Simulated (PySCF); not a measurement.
**Diatomics of Si with the alkali metals**

CCSD(T) with triple-zeta basis sets in PySCF, for the lowest determinant that a PBE0 search found; no spin–orbit coupling. De refers to high-spin ground-configuration atoms.

```csv
M,basis,"reference, frozen orbitals",state (unpaired electrons),Re (Å),ωe (cm⁻¹),De (eV)
Li,def2-TZVPP,"UHF, 5","quartet (σ ↑, π ↑↑)",2.378,455,1.76
Na,x2c-TZVPPall,"UHF, 6","quartet (σ ↑, π ↑↑)",2.697,261,1.39
K,def2-TZVPP,"UHF, 10","quartet (σ ↑, π ↑↑)",3.074,209,1.51
Fr,cc-pVTZ-X2C/cc-pVTZ-DK,"UHF, 39","quartet (σ ↑, π ↑↑)",3.336,157,1.58
```

The shortest bond is that of LiSi (2.378 Å), the longest that of FrSi (3.336 Å).

The rows differ in basis set, which adds steps of its own.

Down a group the atoms grow and get heavier, so bonds lengthen and wavenumbers fall; this series shows no clear exception.

Correlated steps freeze the inner cores (5 to 39 orbitals); shallow outer-core shells are correlated. Spin–orbit coupling is left out, which matters for elements this heavy, above all for dissociation energies. States were picked by a PBE0 search and need not be the measured ground states.
